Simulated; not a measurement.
`OBC(F)Cl` + H₂Te → `OB[TeH]` + `FCCl`  (ligand exchange at a B–C bond)

Isolated molecules relaxed with PBE0-D4/def2-TZVP; ΔE leaves out vibrations. CBS: MP2 limit from def2 TZ/QZ plus the TZ coupled-cluster correction, frozen cores. This one scheme is used for every species. DFT in def2-TZVPP. B3LYP here is the variant with VWN-RPA as its local correlation; programs differ in this. HSE06 is defined as in plane-wave codes. Elements past krypton have def2 core potentials. For Te outer-core shells are correlated without core-valence functions, which leaves a few kJ/mol of doubt a bond. One conformer a species, not always the lowest.

```tsv
level	ΔE (kJ/mol)	difference from CCSD(T)/CBS
LDA (SPW92)	-33.8	9.0
PBE-D4	-42.2	0.6
BLYP-D4	-36.2	6.6
r2SCAN-D4	-41.0	1.8
B97M-V	-34.2	8.6
PBE0-D4	-42.7	0.1
B3LYP-D4	-37.0	5.8
r2SCANh-D4	-41.5	1.3
r2SCAN0-D4	-42.0	0.8
HSE06-D4	-43.2	-0.4
BHLYP-D4	-37.6	5.2
CAM-B3LYP-D4	-31.7	11.1
ωB97X-V	-35.7	7.1
ωB97M-V	-33.9	8.9
B2PLYP	-40.7	2.1
PBE-QIDH	-45.5	-2.7
PBE	-43.1	-0.3
revPBE	-46.9	-4.1
r2SCAN	-41.5	1.3
PBE0	-43.5	-0.7
B3LYP	-38.1	4.7
r2SCANh	-41.9	0.9
r2SCAN0	-42.5	0.3
HSE06	-43.8	-1.0
BHLYP	-37.0	5.8
CAM-B3LYP	-32.3	10.5
LC-ωPBE	-37.5	5.3
RPA@PBE/def2-TZVPP	-37.5	5.3
MP2/def2-SVP	-33.1	9.7
CCSD(T)/def2-SVP	-27.7	15.1
HF/def2-TZVPP	-39.4	3.4
MP2/def2-TZVPP	-48.1	-5.3
SCS-MP2/def2-TZVPP	-44.3	-1.5
CCSD/def2-TZVPP	-38.6	4.2
CCSD(T)/def2-TZVPP	-39.8	3.0
MP2/def2-QZVPP	-50.0	-7.2
SCS-MP2/def2-QZVPP	-46.0	-3.2
HF/CBS(def2)	-39.8	3.0
MP2/CBS(def2)	-51.2	-8.4
CCSD/CBS(def2)	-41.7	1.1
CCSD(T)/CBS	-42.8	0
```

(1) What do rigid-rotor, harmonic-oscillator terms from PBE0-D4/def2-TZVP frequencies (298.15 K, 1 bar) make of the CCSD(T)/CBS value? (An estimate is asked.)

Largest T1 diagnostic among the species: 0.013.

Answers

(1) Computed: ΔZPE = +12.2 kJ/mol, ΔH = -32.2 kJ/mol, ΔS = 13 J/(mol·K), ΔG = -36.2 kJ/mol.

At CCSD(T), def2-SVP lies +15.1 kJ/mol from the extrapolated value and def2-TZVPP +3.0 kJ/mol. Leaving LDA and LC-ωPBE aside and taking each functional with its dispersion term where it has one, the values spread over 13.8 kJ/mol, from PBE-QIDH to CAM-B3LYP-D4. LDA lies +9.2 kJ/mol from PBE without D4.

CCSD(T)/CBS has its own doubt, a few kJ/mol and more with outer-core shells, so smaller differences from it don't rank the levels.

Wall-clock times of runs on species here (3 to 8 atoms): HSE06-D4/def2-TZVPP single point, 0.35 s on 2 threads; PBE0-D4/def2-TZVPP single point (4 runs), 0.25 to 6.5 s each on 2 to 4 threads; B3LYP-D4/def2-TZVPP single point (4 runs), 0.35 to 8 s each on 2 to 4 threads; r2SCANh-D4/def2-TZVPP single point (4 runs), 0.5 to 7.5 s each on 2 to 4 threads; CCSD(T)/def2-QZVPP single point (2 runs), 3 to 20 s each on 2 to 4 threads; PBE0-D4/def2-TZVP vibrational analysis (4 runs), 1.5 s to 2.3 min each on 2 to 4 threads. They ran on various Arm Neoverse and Intel Xeon processors (where recorded). Some hosts were shared with other jobs. The program was a development build.
